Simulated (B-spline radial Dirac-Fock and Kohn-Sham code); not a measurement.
Cf⁴⁺: M5-N45N45 lines in intermediate coupling

System: californium as Cf⁴⁺, configuration [Rn] 5f8.

Level of theory: Dirac-Fock energy differences between relaxed states, corrected for Breit and QED terms; a B-spline atomic structure program. The two-hole levels come from diagonalising the Coulomb interaction among the jj configurations; intensities are independent-particle Coulomb rates. Kinetic energies are from the vacuum level. Correlation energy is missing from these numbers. Open outer shells are spectators and are not coupled to the holes.

```tsv
kinetic energy (eV)	J	leading jj holes (weight)	leading LS term (weight)	intensity (%)
2148.0	0	N4N4 (0.99)	³P0 (0.53)	0.2
2161.0	2	N4N4 (1.00)	³F2 (0.63)	0.5
2215.5	4	N4N5 (1.00)	¹G4 (0.85)	21.4
2216.4	1	N4N5 (1.00)	³P1 (1.00)	6.4
2218.6	2	N4N5 (1.00)	³P2 (0.51)	9.9
2223.8	3	N4N5 (1.00)	³F3 (1.00)	10.4
2266.9	0	N5N5 (0.99)	¹S0 (0.53)	5.6
2277.8	2	N5N5 (1.00)	¹D2 (0.49)	18.9
2282.4	4	N5N5 (1.00)	³F4 (0.85)	26.7
```

The strongest line, by its leading LS label ³F4, lies at 2282.4 eV. The mean weight of the leading component is 1.00 in jj and 0.71 in LS coupling, so jj labels describe these levels better.

Values without a named source are computed, but for edge energies of neutral atoms, which are taken from tables.
